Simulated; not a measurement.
`C/C(Cl)=C(\F)[SiH3]` + `CN[SiH2]F` → `CN([SiH3])[SiH2]F` + `C/C(Cl)=C/F`  (ligand exchange at the Si–C bond)

Gas-phase electronic energies from the program, PBE0-D4/def2-TZVP geometries. CBS: MP2 limit from def2 TZ/QZ plus the TZ coupled-cluster correction, frozen cores. This one scheme is used for every species. Double bonds are as drawn, so ΔE can hold a change between cis and trans. Functionals use def2-TZVPP. One conformer a species, not always the lowest.

Q: Is it downhill or uphill in electronic energy at CCSD(T)/CBS, and by how much? (Best estimate.)

A: the program gave: Downhill: ΔE = -0.55 eV.

Q: What do these levels give: PBE-D4, B2PLYP, MP2/def2-TZVPP, CCSD/def2-TZVPP, CCSD(T)/def2-TZVPP, HF/def2-QZVPP? (Best estimate.)

A: the program gave: PBE-D4 -0.45, B2PLYP -0.55, MP2/def2-TZVPP -0.60, CCSD/def2-TZVPP -0.59, CCSD(T)/def2-TZVPP -0.57, HF/def2-QZVPP -0.66 eV.

Largest T1 diagnostic among the species: 0.012.

In def2-TZVPP, CCSD(T) changes the Hartree–Fock value by +0.07 eV (the triples alone add +0.02 eV) and MP2 changes it by +0.05 eV. From PBE to PBE0 (25 % exact exchange), in def2-TZVPP and without D4, ΔE moves by −0.06 eV.

Wall-clock time of a run on species here: PBE0-D4/def2-TZVP vibrational analysis, 3.2 min. It ran on 2 threads of AMD EPYC 7R13. Shared host; development build.
